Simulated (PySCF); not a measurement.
**NMR problem set**

All values are calculated (PySCF 2.14.0 with density-fitted response routines): J couplings at B3LYP/pcJ-1 (spin–dipole term left out of most H,H and C,H couplings), σ from GIAO-PBE0/pcSseg-1, GFN2-xTB geometry. One computed conformer, relativity neglected, no solvent, averaged over atoms made equivalent by symmetry, fast rotation or ring inversion.

Referencing at the same level of theory: 1H (31.72 ppm) and 13C (186.93 ppm) against TMS. Multiplet labels drop J under 1 Hz and among equivalent protons, and merge close values. Unscaled 3J(H,H) run several per cent high. Where no couplings were computed, multiplicities follow the n + 1 count of equivalent neighbours, and m marks all less simple cases (inequivalent or close neighbours, rings, F or P nearby). One-bond C–F couplings are unscaled and too large by tens of Hz. Shifts are as computed. Against solution values, carbons near 30 ppm lie about +3 ppm off and those near 130 ppm about +5 ppm. Of 1211 compounds with measured shifts, 218 miss one by over three times the rms of a fit or turn the order of signals round; such compounds aren't used in these exercises.

(1) C$_{7}$H$_{8}$. 1H NMR (500 MHz, computed): δ 5.57 (d, 1H), 3.02 (m, 2H), 2.94 (m, 2H), 2.84 (d, 1H), 2.08 (m, 2H). 13C{1H} NMR (computed): δ 169.9 (C), 110.0 (CH), 91.7 (CH), 84.5 (C), 32.2 (CH2), 31.9 (CH2), 16.3 (CH2). Give a structure.

(2) C$_{4}$H$_{2}$FNO$_{2}$. 1H NMR (400 MHz, computed): δ 8.03 (d, J = 1.2 Hz, 1H), 7.14 (dd, J = 75.3, 1.2 Hz, 1H). 13C{1H} NMR (computed): δ 161.4 (d, J = 366.8 Hz), 158.7, 118.0 (d, J = 13.9 Hz), 115.4 (d, J = 1.5 Hz). Identify the compound.

Results:

(1) SMILES C#CC=C1CCC1. The formula gives 4 degrees of unsaturation (1 ring in the answer). 7 carbon signals for 7 carbons: no two carbons are equivalent. Carbon types of the structure: 2 × C, 2 × CH, 3 × CH2, which accounts for all hydrogens. δC 169.9: fully substituted alkene carbon. δC 110.0: alkene CH; as expected for a trigonal carbon in a double bond. δC 91.7: terminal alkyne carbon; sp carbons lie upfield of alkene carbons because the cylindrical π system leaves one tensor component strongly shielded. δC 84.5: alkyne carbon; sp carbons lie upfield of alkene carbons because the cylindrical π system leaves one tensor component strongly shielded.

This is the structure that produced the data.

(2) `N#C/C(=C/F)OC=O`. Rings plus π bonds: 4 (no ring in the answer). 4 carbon signals for 4 carbons: no two carbons are equivalent. Carbon types of the structure: 2 × C, 2 × CH, which accounts for all hydrogens. δC 161.4: β carbon of an enol-ether or enamine type C=C. δC 158.7: ester carbonyl carbon; lone-pair donation from the attached heteroatom keeps it upfield of a ketone carbonyl. δC 118.0: alkene carbon bearing oxygen; the olefinic region. δC 115.4: nitrile carbon; typical of a nitrile.

The data come from this structure; uniqueness wasn't tested.

Wall time of the runs: PBE0/pcSseg-1 NMR shielding (2 runs, 10 to 15 atoms), 27 to 53 s each; B3LYP/pcJ-1 indirect spin-spin coupling (10 atoms), 63 s. They ran on one thread of Arm Neoverse N1 (where recorded). The times give a sense of scale, and aren't a controlled comparison. Some hosts were shared with other jobs.
